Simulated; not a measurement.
Charge is removed step by step from the 5f up level of Np3+, starting from [Rn] 5f(up 4, down 0). Method: scalar-relativistic Kohn-Sham, PBE, spin-polarised, spherical densities, point nucleus; computed with a radial shooting solver on a logarithmic mesh with Libxc functionals. At the starting occupation the eigenvalue is -28.008 eV. Estimate the energy to remove one whole electron from this level, the eigenvalue at the end, and how far E(n) bends from a straight line.

Answer. Delta-SCF 35.093 eV; final eigenvalue -42.308 eV; the deviation from the straight line is -1.789 eV at 0.5 electron removed, the largest on the grid computed. Slater's transition state (half an electron removed) gives 34.989 eV. Integrating minus the eigenvalue over the occupation (Janak's theorem) gives 35.045 eV. In this scalar-relativistic scheme the density is built from large components alone, so the theorem holds only approximately. The mean slope of the eigenvalue, de/dn, is 14.3 eV per electron. Ionisation energy of Np3+ in the NIST Atomic Spectra Database: 33.8 eV (semi-empirical).

Beside tabulated values, note that scalar-relativistic runs lack spin-orbit coupling.

Cost: 5 timed runs behind this took 0.27 s of wall time each, on one thread (processor not recorded).
